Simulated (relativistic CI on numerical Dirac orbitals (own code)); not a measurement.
## Po XXXII: computed level list

Calculated at this level of theory: Dirac-Coulomb-Breit CI, separate exchange-only KLI orbitals for each configuration, QED by a radiative potential, unscaled Slater integrals (own radial code, finite nucleus).

Configurations in the expansion (outside the closed core [Ar] 3d10): 4s²4p⁶4d¹⁰4f⁷, 4s²4p⁶4d⁹4f⁸, 4s²4p⁶4d¹⁰4f⁶5s, 4s²4p⁶4d¹⁰4f⁵5s², 4s²4p⁶4d¹⁰4f⁶5p, 4s²4p⁵4d¹⁰4f⁸, 4s4p⁶4d¹⁰4f⁸, 4s²4p⁶4d¹⁰4f⁶6s, 4p⁶4d¹⁰4f⁹. Levels of other configurations are missing.

The lowest level is 4s²4p⁶4d¹⁰4f⁷ ⁸S°7/2, with 60 % of that term; Hund's rules for 4s²4p⁶4d¹⁰4f⁷ give ⁸S° with J = 7/2, in agreement.

| No. | Configuration | Term | J | E (eV) | % | Landé g | jj configuration (%) |
| --- | --- | --- | --- | --- | --- | --- | --- |
| 1 | 4s²4p⁶4d¹⁰4f⁷ | ⁸S° | 7/2 | 0.0000 | 60 | 1.842 | 4f5/2^5 4f7/2^2 (34) |
| 2 | 4s²4p⁶4d¹⁰4f⁷ | ⁸S° | 7/2 | 7.2628 | 15 | 1.191 | 4f7/2 (68) |
| 3 | 4s²4p⁶4d¹⁰4f⁷ | ⁶P° | 5/2 | 10.5333 | 33 | 1.531 | 4f5/2^5 4f7/2^2 (67) |
| 4 | 4s²4p⁶4d¹⁰4f⁷ | ⁶I° | 7/2 | 11.2577 | 29 | 1.012 | 4f5/2^5 4f7/2^2 (61) |
| 5 | 4s²4p⁶4d¹⁰4f⁷ | ⁶I° | 9/2 | 11.3960 | 29 | 1.072 | 4f5/2^5 4f7/2^2 (83) |
| 6 | 4s²4p⁶4d¹⁰4f⁷ | ⁶I° | 17/2 | 12.2955 | 47 | 1.192 | 4f5/2^5 4f7/2^2 (65) |
| 7 | 4s²4p⁶4d¹⁰4f⁷ | ⁶P° | 3/2 | 12.3235 | 49 | 2.039 | 4f5/2^5 4f7/2^2 (42) |
| 8 | 4s²4p⁶4d¹⁰4f⁷ | ⁶I° | 11/2 | 13.1489 | 49 | 1.074 | 4f5/2^5 4f7/2^2 (53) |
| 9 | 4s²4p⁶4d¹⁰4f⁷ | ⁶I° | 13/2 | 13.7119 | 51 | 1.132 | 4f5/2^5 4f7/2^2 (50) |
| 10 | 4s²4p⁶4d¹⁰4f⁷ | ⁶I° | 15/2 | 14.1308 | 63 | 1.190 | 4f5/2^4 4f7/2^3 (49) |
| 11 | 4s²4p⁶4d¹⁰4f⁷ | ⁶D° | 9/2 | 14.2753 | 28 | 1.227 | 4f5/2^4 4f7/2^3 (61) |
| 12 | 4s²4p⁶4d¹⁰4f⁷ | ⁴D° | 7/2 | 15.2220 | 25 | 1.354 | 4f5/2^5 4f7/2^2 (54) |
| 13 | 4s²4p⁶4d¹⁰4f⁷ | ⁴G° | 5/2 | 16.2580 | 21 | 1.026 | 4f5/2^5 4f7/2^2 (49) |
| 14 | 4s²4p⁶4d¹⁰4f⁷ | ⁶I° | 7/2 | 17.0785 | 25 | 1.066 | 4f5/2^4 4f7/2^3 (50) |
| 15 | 4s²4p⁶4d¹⁰4f⁷ | ⁶G° | 11/2 | 17.1335 | 30 | 1.262 | 4f5/2^5 4f7/2^2 (47) |
| 16 | 4s²4p⁶4d¹⁰4f⁷ | ⁴F° | 9/2 | 17.4481 | 19 | 1.230 | 4f5/2^5 4f7/2^2 (50) |
| 17 | 4s²4p⁶4d¹⁰4f⁷ | ⁶P° | 5/2 | 17.5880 | 35 | 1.497 | 4f5/2^4 4f7/2^3 (46) |
| 18 | 4s²4p⁶4d¹⁰4f⁷ | ⁴N° | 17/2 | 17.6588 | 28 | 1.021 | 4f5/2^4 4f7/2^3 (60) |
| 19 | 4s²4p⁶4d¹⁰4f⁷ | ⁶D° | 1/2 | 17.8578 | 85 | 3.011 | 4f5/2^4 4f7/2^3 (56) |
| 20 | 4s²4p⁶4d¹⁰4f⁷ | ⁶D° | 3/2 | 18.1086 | 42 | 1.505 | 4f5/2^4 4f7/2^3 (42) |
| 21 | 4s²4p⁶4d¹⁰4f⁷ | ⁶G° | 3/2 | 18.2544 | 26 | 0.922 | 4f5/2^4 4f7/2^3 (73) |
| 22 | 4s²4p⁶4d¹⁰4f⁷ | ⁶I° | 13/2 | 18.5966 | 18 | 1.093 | 4f5/2^5 4f7/2^2 (52) |
| 23 | 4s²4p⁶4d¹⁰4f⁷ | ⁴G° | 11/2 | 18.6938 | 22 | 1.120 | 4f5/2^5 4f7/2^2 (46) |
| 24 | 4s²4p⁶4d¹⁰4f⁷ | ⁶G° | 13/2 | 19.2393 | 38 | 1.249 | 4f5/2^5 4f7/2^2 (40) |
| 25 | 4s²4p⁶4d¹⁰4f⁷ | ⁴F° | 7/2 | 19.7962 | 24 | 1.068 | 4f5/2^5 4f7/2^2 (49) |
| 26 | 4s²4p⁶4d¹⁰4f⁷ | ⁴D° | 1/2 | 20.1807 | 51 | -0.201 | 4f5/2^4 4f7/2^3 (45) |
| 27 | 4s²4p⁶4d¹⁰4f⁷ | ⁴G° | 9/2 | 20.2033 | 21 | 1.164 | 4f5/2^4 4f7/2^3 (50) |
| 28 | 4s²4p⁶4d¹⁰4f⁷ | ⁴N° | 19/2 | 20.4945 | 42 | 1.039 | 4f5/2^4 4f7/2^3 (94) |
| 29 | 4s²4p⁶4d¹⁰4f⁷ | ⁴N° | 23/2 | 20.6962 | 53 | 1.073 | 4f5/2^4 4f7/2^3 (91) |
| 30 | 4s²4p⁶4d¹⁰4f⁷ | ⁴I° | 15/2 | 20.7666 | 27 | 1.134 | 4f5/2^5 4f7/2^2 (54) |

Energies count from the lowest computed level; ° marks odd parity. Filled j subshells are mostly left out of the jj labels.

The mean weight of the leading LS term, summed over parents, in these 30 levels is 36 %, and that of the leading jj configuration (from the same eigenvectors) 56 %, so the LS labels are nominal.

At this charge energies of transitions that change n are usually good to better than 1 %, and those within a shell (Δn = 0) to a few per cent. Terms inside the open d or f shell come out too wide with unscaled integrals, by 10 to 20 % near the neutral atom and by less at high charge.

LS names give the leading component of a level, which can be under half, so a name can repeat, a term be missing and a line seem to break the LS rules.

The calculation behind this took 12 s of wall time on one thread (processor not recorded).
